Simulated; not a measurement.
All-electron atom: Zr23+ in [Ne] 3s2 3p5 (the NIST ground configuration). Method: Dirac Kohn-Sham, PBE, spin-unpolarised, spherical densities, point nucleus; open shells fill j = l - 1/2 first; computed with a radial shooting solver on a logarithmic mesh with Libxc functionals.

Normalised radial functions P(r) = r R(r) (large component), r in bohr:

```
   r/bohr * 3p1/2, o 3d3/2 (the largest magnitude, 1.73, reaches the edge; | marks zero, & curves that meet)
 0.001572                             &
 0.002183                             &
  0.00303                             &
  0.00424                             &
 0.005886                             o*
 0.008171                             o*
  0.01143                             o *
  0.01587                             o  *
  0.02221                             o    *
  0.03083                             |o      *
   0.0428                             |o         *
   0.0599                             |  o           *
  0.08315                             |     o         *
   0.1164                             |          o *
   0.1615                             | *               o
   0.2242               *             |                        o
   0.3138   *                         |                          o
   0.4356   *                         |                     o
   0.6046               *             |           o
   0.8461                         *   |   o
    1.175                             &
```

3p1/2: eigenvalue -1141.4 eV, 1 radial node at r = 0.169 bohr, <r> = 0.394 bohr, 90 % of the charge inside 0.585 bohr. 3d3/2 (empty): eigenvalue -1012.7 eV, 0 radial nodes, <r> = 0.357 bohr, 90 % of the charge inside 0.548 bohr.

Timing: the calculation behind this took 0.07 s (wall time) on one thread of Arm Neoverse V2. The host was shared with other jobs, which can slow a run.
